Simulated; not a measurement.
Dy(fmdH)3 (C₃H₉DyN₆), relaxed as a sextet with UKS PBE-D4/def2-SVP, starting from the GFN2-xTB geometry. Force threshold 0.03 eV/Å.

In the def2 sets Dy takes a core potential; there is no spin–orbit coupling. With an open 4f shell the SCF may have ended on a state above the lowest. The relaxation made no stability test and no search for a lower SCF solution. No other spin state of charge 0 was run.

Start:

```xyz
19

Dy    0.017   -0.001   -0.004
N     1.620    1.766   -0.258
C     1.791    1.854    1.043
N     1.126    1.052    1.844
H     2.192    2.431   -0.773
H     2.490    2.596    1.461
H     1.343    1.211    2.825
N     0.571   -1.397   -1.875
C     0.902   -2.395   -1.086
N     0.827   -2.247    0.218
H     0.667   -1.631   -2.860
H     1.242   -3.352   -1.514
H     1.110   -3.084    0.724
N    -1.933    1.088   -0.875
C    -2.699    0.542    0.043
N    -2.173   -0.264    0.938
H    -2.452    1.695   -1.506
H    -3.779    0.759    0.062
H    -2.862   -0.625    1.594
```

| step | energy (eV) | largest force component (eV/Å) | SCF passes |
| --- | --- | --- | --- |
| 1 | -36248.8218 | 0.860 | 170 |
| 2 | -36248.9298 | 0.220 | 102 |
| 3 | -36248.9505 | 0.207 | 65 |
| 4 (rejected) | -36248.9496 | 0.270 | 65 |
| 5 | -36248.9571 | 0.072 | 59 |
| 6 | -36248.9625 | 0.030 | 62 |
| 7 | -36248.9638 | 0.124 | 62 |
| 8 | -36248.9657 | 0.048 | 60 |
| 9 | -36248.9662 | 0.014 | 55 |

Force components are those of the run's own axes.

End:

```xyz
19

Dy   -0.047    0.010    0.001
N     1.650    1.641   -0.312
C     1.813    1.797    1.001
N     0.996    1.130    1.815
H     2.316    2.158   -0.888
H     2.617    2.462    1.407
H     1.182    1.269    2.809
N     0.423   -1.414   -1.838
C     0.945   -2.351   -1.046
N     0.897   -2.152    0.270
H     0.509   -1.609   -2.837
H     1.414   -3.272   -1.474
H     1.330   -2.890    0.828
N    -1.930    1.230   -0.751
C    -2.756    0.553    0.045
N    -2.230   -0.394    0.820
H    -2.377    1.949   -1.322
H    -3.853    0.773    0.063
H    -2.902   -0.889    1.408
```

By distances, no bond broke or formed. The bond that changes most is Dy1–N16, from 2.40 to 2.37 Å (atoms count from 1).

The force fell under the threshold at step 6, but the optimiser went on and released 0.004 eV more. No frequencies were taken in this run, so the end may be a saddle point.

It took 4.4 min on 4 threads of Intel Xeon on a shared host, peak host memory 1.3 GiB.
